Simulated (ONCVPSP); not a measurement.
## What one change does to a pseudopotential (Lr, ONCV)

* Element: lawrencium (Lr)
* Generator: ONCVPSP 4.0.1
* Type: optimised norm-conserving Vanderbilt (ONCV)
* Functional: PBE
* Relativity: scalar-relativistic
* Frozen core: [Xe] 4f14 5d10
* Valence charge: 25
* Reference configuration: 5f14 6s2 6p6 7s2 7p1
* Partial waves: 6s+7s: rc 1.65 bohr, ncon 4, nbas 8, qcut 6.6 1/bohr, 2 projectors; 6p+7p: rc 2.05 bohr, ncon 3, nbas 6, qcut 7.4 1/bohr, 2 projectors; d scattering state at 0.33 Ha: rc 1.55 bohr, ncon 4, nbas 8, qcut 6.6 1/bohr, 3 projectors, debl 2 Ha; 5f: rc 1.40 bohr, ncon 3, nbas 7, qcut 10 1/bohr, 2 projectors, debl 1.5 Ha
* Local potential: polynomial inside 1.10 bohr (lpopt 5, dvloc0 1 Ha)
* Core correction: polynomial model core, fcfact 0.7

In the d channel the program set the typed energies aside and used 0.050, 2.050, 4.050 Ha.

All-electron outer shells of the reference configuration (PBE, scalar-relativistic, ld1.x):

```csv
shell,level (eV),outermost node (bohr),outermost maximum (bohr)
5d,-160.60,0.36,0.64
6s,-73.69,0.62,1.07
6p,-32.35,0.72,1.32
5f,-14.33,0.35,0.76
7s,-6.57,1.40,2.83
7p,-1.90,1.84,4.27
```

Change: d: nproj 2. In the d channel the program set the typed energies aside and used 0.050, 2.050 Ha.

Cutoffs: the cutoffs (Ha) at which the residual kinetic energy of the hardest occupied pseudo-wave falls to 1 and 0.1 mHa per electron; they do not see the model core or the augmentation charge, which bear on the density cutoff. Errors are all-electron minus pseudo energies relative to the spin-unpolarised reference configuration.

Q: What does the change do?

A: The potential gets neither clearly harder nor softer (48 Ha and 116 Ha → 48 Ha and 116 Ha); the bound ghosts move from d, s to s; the errors of the 3 common tests hardly move.

| quantity | base | changed |
| --- | --- | --- |
| cutoff, loose | 48 Ha | 48 Ha |
| cutoff, tight | 116 Ha | 116 Ha |
| bound ghosts | s, d | s |
| GHOST(+) flags under 300 eV | p at 45.9 eV | p at 45.9 eV, d at 141.8 eV |
| tests with a reliable result | 3 of 4 | 3 of 4 |
| error for 5f14 6s2 6p6 7s2 7p0, meV [ΔE 3.86 eV] | -2.5 | -2.5 |
| error for 5f14 6s2 6p6 7s1 7p0, meV [ΔE 18.68 eV] | -11 | -11 |
| error for 5f13 6s2 6p6 6d1 7s2 7p1, meV [ΔE 13.46 eV] | +96 | +96 |
| s: phases at 1.68 bohr within 0.05 rad from the reference energy up to (Ha; the scan ends near 5) | to the end of the scan | to the end of the scan |
| p: phases at 2.08 bohr within 0.05 rad from the reference energy up to (Ha; the scan ends near 5) | 1.5 | 1.5 |
| d: phases at 1.57 bohr within 0.05 rad from the reference energy up to (Ha; the scan ends near 5) | to the end of the scan | 4.5 |
| f: phases at 1.42 bohr within 0.05 rad from the reference energy up to (Ha; the scan ends near 5) | to the end of the scan | to the end of the scan |
| rms error of d²Exc/dni dnj with the model core, mHa | 1.07 | 1.07 |

Base: The cutoffs count occupied waves only; projector 3 of the d channel, the hardest unoccupied one, needs 146 Ha at the loose tolerance. A true bound ghost makes a file unfit for plane-wave use even where its test errors are small: the radial tests pick states by their node count and pass the ghost by.

Timing: of two timed runs behind this, the shorter took 5.7 s of wall time and the longer 6.2 s, on one thread (processor not recorded).
